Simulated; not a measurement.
`[F][Zn][CH2][SeH]` + HCl → `[F][Zn][CH2]Cl` + H₂Se  (substitution at a C–Se bond)

Calculated with an electronic-structure code (gas phase, PBE0-D4/def2-TZVP geometries, no zero-point term in ΔE). CBS: MP2 limit from def2 TZ/QZ plus the TZ coupled-cluster correction, frozen cores. This one scheme is used for every species. DFT in def2-TZVPP. For Se outer-core shells are correlated without core-valence functions, which leaves a few kJ/mol of doubt a bond. Scalar relativity is left out up to krypton. Each species was taken in one conformer, which may not be the lowest.

| level | ΔE (eV) |
| --- | --- |
| B97M-V | 0.25 |
| revPBE | 0.22 |
| MP2/CBS(def2) | 0.35 |
| CCSD/CBS(def2) | 0.29 |

(1) What does CCSD(T)/CBS give? (An estimate is asked.)

Largest T1 diagnostic among the species: 0.015.

Answers

(1) The calculation gave: +0.30 eV. The listed levels differ from it by -0.05, -0.08, 0.05, -0.01 eV.

Leaving LDA and LC-ωPBE aside and taking each functional with its dispersion term where it has one, the values, not all of them listed here, spread over 0.08 eV, from BLYP-D4 to PBE-QIDH. From BLYP to BHLYP (50 % exact exchange), in def2-TZVPP and without D4, ΔE moves by +0.04 eV. In def2-TZVPP, CCSD(T) changes the Hartree–Fock value by +0.12 eV (the triples alone add +0.01 eV) and MP2 changes it by +0.17 eV.

CCSD(T)/CBS has its own doubt, a few kJ/mol and more with outer-core shells, so smaller differences from it don't rank the levels.

Wall times of runs on species here (2 to 7 atoms): CCSD(T)/def2-TZVPP single point (2 runs), 0.25 to 1.4 s each on 2 threads; PBE0-D4/def2-TZVP vibrational analysis (4 runs), 1.5 s to 2.5 min each on 2 to 4 threads. They ran on AMD EPYC 7R13 or Arm Neoverse V1 (where recorded). Some hosts were shared with other jobs. The program was a development build.
